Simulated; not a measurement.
Program: an electronic-structure code. Geometries: PBE0-D4/def2-TZVP. ΔE: electronic, gas phase. CBS: MP2 limit from def2 TZ/QZ plus the TZ coupled-cluster correction, frozen cores. DFT in def2-TZVPP. For Se outer-core shells are correlated without core-valence functions, which leaves a few kJ/mol of doubt a bond. Scalar relativity is left out up to krypton. Each species was taken in one conformer, which may not be the lowest. Close contacts that the SMILES don't draw, and that count in the energies: Se···B 2.27 Å in `BC(N)=[Se]`.

`BC1[SiH2][Se]1` + `NC(F)=[Se]` → `BC(N)=[Se]` + `FC1[SiH2][Se]1`  (redistribution)

Problem. Is it downhill or uphill in electronic energy at CCSD(T)/CBS, and by how much? (An estimate is asked.)

Solution. The calculation gave: Uphill: ΔE = +31.4 kJ/mol.

Problem. What do these levels give: PBE-D4, r2SCAN-D4, PBE0, SCS-MP2/def2-TZVPP, SCS-MP2/def2-QZVPP, CCSD/CBS(def2)? (An estimate is asked.)

Solution. Computed: PBE-D4 13.0, r2SCAN-D4 25.4, PBE0 22.6, SCS-MP2/def2-TZVPP 38.4, SCS-MP2/def2-QZVPP 38.4, CCSD/CBS(def2) 35.2 kJ/mol.

Largest T1 diagnostic among the species: 0.018.

From PBE to PBE0 (25 % exact exchange), in def2-TZVPP and without D4, ΔE moves by +10.3 kJ/mol. In def2-TZVPP, CCSD(T) changes the Hartree–Fock value by −25.3 kJ/mol (the triples alone add −3.8 kJ/mol) and MP2 changes it by −20.3 kJ/mol.

Wall times of runs on species here (6 to 9 atoms): PBE-D4/def2-TZVPP single point (4 runs), 2.1 to 2.6 s each on 2 to 4 threads; PBE0-D4/def2-TZVP vibrational analysis (3 runs), 86 s to 1.7 min each on 2 threads. They ran on various AMD EPYC, Arm Neoverse and Intel Xeon processors. The hosts were shared, and the program was a development build.
